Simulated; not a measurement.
Reactions of C₆H₁₇NSi (`CCN([SiH3])C(C)(C)C`).

Program: an electronic-structure code. Geometries: PBE0-D4/def2-TZVP. ΔE: electronic, gas phase. CBS: MP2 limit from def2 TZ/QZ plus the TZ coupled-cluster correction, frozen cores. This one scheme is used for every species. DFT in def2-TZVPP. def2 core potentials past Kr. For As, Sc, Sn, Ta outer-core shells are correlated without core-valence functions, which leaves a few kJ/mol of doubt a bond. Scalar relativity is left out up to krypton. One conformer a species, not always the lowest.

```tsv
reaction	CCSD(T)/CBS(def2) (kcal/mol)
`CCN([SiH3])C(C)(C)C` + `[NH]=[Ta]([F])([F])[F]` → `CC(C)(C)[N]=[Ta]([F])([F])[F]` + `CCN[SiH3]`	?
`CCN([SiH3])C(C)(C)C` → `CCN[SiH3]` + isobutene	15.9
`CCN([SiH3])C(C)(C)C` → `CCNC(C)(C)C` + `[SiH2]`	66.2
`CCN([SiH3])C(C)(C)C` + `C[CH2][SnH3]` → `C[CH]([SiH3])[SnH3]` + `CCNC(C)(C)C`	9.3
`CCN([SiH3])C(C)(C)C` → `CC(C)N([SiH3])C(C)C`	?
`CCN([SiH3])C(C)(C)C` + `[OH][Sc]([OH])[Cl]` → `[OH][Sc]([Cl])[O][SiH3]` + `CCNC(C)(C)C`	?
`CCN([SiH3])C(C)(C)C` + `[OH][Sn][O][SiH3]` → `[SiH3][O][Sn][O][SiH3]` + `CCNC(C)(C)C`	-15.2
`CCN([SiH3])C(C)(C)C` + `[SiH3]C[AsH2]` → `[SiH3]C[AsH][SiH3]` + `CCNC(C)(C)C`	3.4
`CCN([SiH3])C(C)(C)C` + `SS` → `[SiH3]SS` + `CCNC(C)(C)C`	-3.8
`CCN([SiH3])C(C)(C)C` + `C=CNCC` → `C=CN(CC)C(C)(C)C` + `CCN[SiH3]`	-1.8
```

(1) Fill in the missing values. (Best estimate.)

Largest T1 diagnostic: 0.019, for `[NH]=[Ta]([F])([F])[F]`.

Answers

(1) Computed: `CCN([SiH3])C(C)(C)C` + `[NH]=[Ta]([F])([F])[F]` → `CC(C)(C)[N]=[Ta]([F])([F])[F]` + `CCN[SiH3]`: -9.3 kcal/mol; `CCN([SiH3])C(C)(C)C` → `CC(C)N([SiH3])C(C)C`: -0.5 kcal/mol; `CCN([SiH3])C(C)(C)C` + `[OH][Sc]([OH])[Cl]` → `[OH][Sc]([Cl])[O][SiH3]` + `CCNC(C)(C)C`: -16.9 kcal/mol.

Wall-clock times of runs on species here (3 to 26 atoms): PBE0-D4/def2-TZVPP single point (20 runs), 0.25 to 12 s each on 2 to 4 threads, plus one NVIDIA H100 GPU for 8 of the runs; PBE0-D4/def2-TZVP vibrational analysis (12 runs), 0.9 s to 5 min each on 2 to 4 threads, plus one NVIDIA H100 GPU for one of the runs. They ran on various AMD EPYC and Arm Neoverse processors (where recorded). Some hosts and some GPUs were shared, and the program was a development build.
